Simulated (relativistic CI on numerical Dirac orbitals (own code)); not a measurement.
Sensitivity of the levels of Db LXXII to α and to the nuclear radius

Calculated at this level of theory: Dirac-Coulomb-Breit CI, separate exchange-only KLI orbitals for each configuration, derivatives by finite differences, unscaled Slater integrals, QED left out (own radial code, finite nucleus).

Configurations in the expansion (outside the closed core [Ar] 3d10): 4s2 4p4, 4s2 4p3 4d, 4s 4p5, 4s2 4p2 4d2, 4p6, 4s2 4p3 4f, 4s 4p4 4d, 4s2 4p2 4f2. Levels of other configurations are missing.

With x = (α/α₀)² − 1 an excitation energy changes as ω = ω₀ + qx; K = 2q/ω₀ is the relative enhancement. Terms are leading LS components, so labels can repeat. The field-shift factor is F = δν/δ⟨r²⟩ for the transition from the lowest level.

Lowest level 4s2 4p4 3P_2.

```tsv
Level	ω₀ (cm⁻¹)	q (cm⁻¹)	K	F (GHz/fm²)
4s2 4p4 1S_0	120224	5294	0.0881	18.6
4s2 4p3 4d 3D°_2	2214395	177000	0.16	275
4s2 4p3 4d 3P°_0	2257625	180100	0.16	283
4s2 4p3 4d 3D°_1	2271491	185900	0.164	236
4s2 4p3 4d 3F°_3	2272199	179700	0.158	287
4s2 4p3 4d 3F°_4	3215169	1.208e+06	0.752	459
4s2 4p3 4d 3D°_2	3288595	1.233e+06	0.75	352
4s2 4p3 4d 3D°_3	3426783	1.231e+06	0.719	441
4s2 4p3 4d 3D°_1	3481382	1.236e+06	0.71	427
4s2 4p2 4d2 3F_2	4440842	385300	0.174	435
4s2 4p2 4d2 3P_0	4568305	395100	0.173	437
4s2 4p4 3P_1	5165321	8.252e+06	3.2	-9840
4s2 4p4 1D_2	5215451	8.164e+06	3.13	-9740
```

At this charge energies of transitions that change n are usually good to better than 1 %, and those within a shell (Δn = 0) to a few per cent.
